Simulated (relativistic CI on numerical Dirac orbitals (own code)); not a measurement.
**Th LXVIII: sensitivity of the levels to the model**

Base calculation: Dirac-Coulomb-Breit CI, separate exchange-only KLI orbitals for each configuration, model QED, unscaled Slater integrals.

Configurations in the expansion (outside the closed core [Ne]): 3s2 3p6 3d5, 3s2 3p5 3d6, 3s2 3p4 3d7, 3s 3p6 3d6, 3p6 3d7, 3s 3p5 3d7, 3s2 3p6 3d4 4s, 3s2 3p6 3d4 4p, 3s2 3p4 3d6 4s, 3s2 3p5 3d5 4s, 3s2 3p6 3d4 4f, 3s2 3p6 3d3 4s2, 3s 3p6 3d5 4s. Levels of other configurations are missing.

Variants: (1) configuration mixing switched off. Shifts of the energy above 3s2 3p6 3d5 2D_5/2, in eV, for the lowest level and the first level of each name with at least 55 % of one term (blank where a level changes its place among those of its configuration and J or its character, or is not in the variant):

```csv
Level,Base,Δ(1)
3s2 3p6 3d5 2D_5/2,0.000,0.000
3s2 3p6 3d5 2D_3/2,223.374,+0.743
3s2 3p6 3d5 4G_9/2,353.420,-1.806
3s2 3p6 3d5 2I_13/2,356.227,-2.622
3s2 3p6 3d5 4D_1/2,361.702,-0.861
3s2 3p6 3d5 2G_7/2,373.134,-1.028
3s2 3p6 3d5 4F_5/2,376.874,-0.426
3s2 3p6 3d5 2P_3/2,417.365,+0.453
3s2 3p5 3d6 4H°_13/2,753.443,-3.290
3s2 3p5 3d6 4I°_15/2,763.349,-3.543
```

At this charge energies of transitions that change n are usually good to better than 1 %, and those within a shell (Δn = 0) to a few per cent.

Ionisation energy from the two ground configurations alone: base 7814.51 eV. The NIST ASD value (theoretical) is 7810 eV.

LS names give the leading component of a level, which can be under half, so a name can repeat, a term be missing and a line seem to break the LS rules.

Run times: two timed runs behind this needed 1.5 s of wall time each, on one thread (processor not recorded).
